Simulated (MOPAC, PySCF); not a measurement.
para-carborane, neutral singlet in the gas phase. 

Cartesian coordinates (Å):
```xyz
24

C     -0.7265     1.1685     0.6578
B      0.5367     1.5483    -0.4196
B     -0.5367    -1.5483     0.4196
B      1.0218    -0.9054     0.9989
B     -1.0218     0.9054    -0.9989
B      0.8600     0.8453     1.1864
B     -0.4988    -0.2322     1.5997
C      0.7266    -1.1685    -0.6578
B     -0.8601    -0.8453    -1.1864
B      0.4987     0.2322    -1.5997
B      1.6618     0.1951    -0.2491
B     -1.6618    -0.1951     0.2491
H     -1.2454     2.0031     1.1276
H      0.8315     2.6834    -0.6423
H     -0.8315    -2.6834     0.6423
H      1.7670    -1.6115     1.6080
H     -1.7670     1.6115    -1.6080
H      1.3704     1.5113     2.0353
H     -0.8949    -0.2852     2.7244
H      1.2454    -2.0031    -1.1276
H     -1.3705    -1.5113    -2.0353
H      0.8949     0.2852    -2.7244
H      2.8340     0.2233    -0.4727
H     -2.8340    -0.2233     0.4728
```
Charge 0, multiplicity 1.

All levels are single points at this geometry (B3LYP-D3(BJ)/def2-SVP); Pople sets use spherical d functions. Orbital energies aren't observables, and empty levels follow the basis.

PBE-D3(BJ)/def2-SVP in PySCF gives HOMO (eV) = -7.86.

Task: Estimate the HOMO (eV) from each of these levels: CAM-B3LYP-D3(BJ)/def2-SVP in PySCF; PBE0-D3(BJ)/def2-SVP in PySCF; B3LYP/6-31G* in PySCF; PM3 in MOPAC; PM7 in MOPAC.

Result: 
| level | HOMO (eV) |
|---|---|
| CAM-B3LYP-D3(BJ)/def2-SVP in PySCF | -10.27 |
| PBE0-D3(BJ)/def2-SVP in PySCF | -9.13 |
| B3LYP/6-31G* in PySCF | -8.67 |
| PM3 in MOPAC | -12.51 |
| PM7 in MOPAC | -11.21 |
